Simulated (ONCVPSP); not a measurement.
# Scattering properties, ONCV potential for Ga (Z = 31)

* Element: gallium
* Generator: ONCVPSP 4.0.1
* Type: optimised norm-conserving Vanderbilt (ONCV)
* Functional: BLYP
* Relativity: scalar-relativistic
* Frozen core: [Ar] 3d10
* Valence charge: 3
* Reference configuration: 4s2 4p1
* Partial waves: 4s: rc 1.95 bohr, ncon 3, nbas 6, qcut 3 1/bohr, 1 projector; 4p: rc 2.65 bohr, ncon 3, nbas 8, qcut 3.3 1/bohr, 2 projectors, debl 3.8 Ha
* Local potential: polynomial inside 1.80 bohr (lpopt 5, dvloc0 1 Ha)
* Core correction: none

The phase is arctan(r·R′/R) of the radial function R(r), unwrapped; energies in Ha, scanned from -2 to 5 Ha. A pole is an energy at which the radial function vanishes at the test radius. The pseudo phase is shifted by a multiple of π to meet the all-electron one at the reference energy, and phase errors are pseudo minus all-electron; the curves can meet again beyond the range given. Levels narrower than the energy grid can be missing from the lists of poles.

```tsv
channel	radius (bohr)	reference energy (Ha)	poles, all-electron	poles, pseudo	unbroken range about the reference energy with phases within 0.05 rad	phase error 1 Ha above the reference energy (rad)
s	1.98	-0.33	1.40	1.04, 3.13	below 1.0	-0.026
p	2.69	-0.09	0.67, 4.12	0.65, 4.11	below 1.4	-0.011
```

Phases in the p channel:

```
E (Ha)  all-electron  pseudo
 -1.98         1.321   1.321
 -1.62         1.281   1.280
 -1.26         1.216   1.214
 -0.90         1.088   1.086
 -0.54         0.727   0.723
 -0.18        -0.556  -0.556
  0.18        -1.303  -1.304
  0.54        -1.523  -1.528
  0.90        -1.650  -1.661
  1.26        -1.784  -1.811
  1.62        -2.053  -2.152
  1.98        -3.186  -3.509
  2.34        -4.245  -4.302
  2.70        -4.484  -4.498
  3.06        -4.582  -4.586
  3.42        -4.639  -4.640
  3.78        -4.680  -4.680
  4.14        -4.714  -4.716
  4.50        -4.746  -4.755
  4.86        -4.782  -4.814
```

The ONCVPSP run behind this needed 2.9 s of wall time on one thread (processor not recorded).
